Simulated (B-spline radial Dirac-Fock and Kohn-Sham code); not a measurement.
Compton profile of Sg⁶⁹⁺

System: Sg⁶⁹⁺, configuration [Kr] 4d1 (predicted ground configuration).

Input of the calculation (task.json; shells as n, l, electrons):

```json
{"items": [{
  "Z": 106,
  "q": 69,
  "cfg": [[1, 0, 2], [2, 0, 2], [2, 1, 6], [3, 0, 2], [3, 1, 6], [3, 2, 10], [4, 0, 2], [4, 1, 6], [4, 2, 1]],
  "A": 269,
  "rrms": 5.9666,
  "do": ["scatter"],
  "s": [0.0, 0.05, 0.1, 0.15, 0.2, 0.25, 0.3, 0.35, 0.4, 0.45, 0.5, 0.6, 0.7, 0.8, 0.9, 1.0, 1.1, 1.2, 1.4, 1.6, 1.8, 2.0, 2.5, 3.0, 3.5, 4.0, 5.0, 6.0],
  "pz": [0, 0.1, 0.2, 0.3, 0.4, 0.5, 0.6, 0.8, 1.0, 1.2, 1.4, 1.6, 1.8, 2.0, 2.5, 3.0, 4.0, 5.0, 7.0, 10.0, 15.0, 20.0, 30.0, 40.0, 60.0, 100.0],
  "hv_scatter": [1000, 8047.8, 10000, 17479.3, 30000, 50000, 100000, 500000]
}]}
```

Run with: `python xray_run.py task.json out`

Model: the impulse approximation on Dirac-Fock densities. Program: a radial atomic solver. pz is in atomic units of momentum; subshell profiles are per electron, for a selection of subshells; open shells are spread over both j values by their weights.

| pz | J total | J 4s1/2 | J 4p3/2 | J 4d5/2 |
| --- | --- | --- | --- | --- |
| 4 | 0.9994 | 0.0444 | 0.0498 | 0.0403 |
| 5 | 0.9382 | 0.0328 | 0.0446 | 0.0395 |
| 7 | 0.7978 | 0.0169 | 0.0302 | 0.0356 |
| 10 | 0.6117 | 0.0107 | 0.0119 | 0.0234 |
| 15 | 0.4314 | 0.00842 | 0.00593 | 0.00612 |
| 20 | 0.3031 | 0.00299 | 0.00451 | 0.00278 |
| 30 | 0.1418 | 0.00117 | 0.000703 | 0.00205 |
| 40 | 0.07507 | 0.000720 | 0.000457 | 0.000767 |
| 60 | 0.02705 | 7.87e-05 | 0.000238 | 7.97e-05 |
| 100 | 0.007050 | 3.31e-05 | 2.51e-05 | 1.90e-06 |

Q: What is the peak value J(0), and which subshell contributes most to it?

A: J(0) = 1.111. The 4p3/2 subshell gives the largest part, 20 %.

Mean momentum ⟨p⟩ by subshell (a.u.): 1s1/2 152, 2s1/2 53.6, 2p1/2 68.6, 2p3/2 49.0, 3s1/2 26.1, 3p1/2 30.9, 3p3/2 25.2, 3d3/2 30.0, 3d5/2 28.6, 4s1/2 15.7, 4p1/2 17.7, 4p3/2 15.6, 4d3/2 17.6, 4d5/2 17.1.
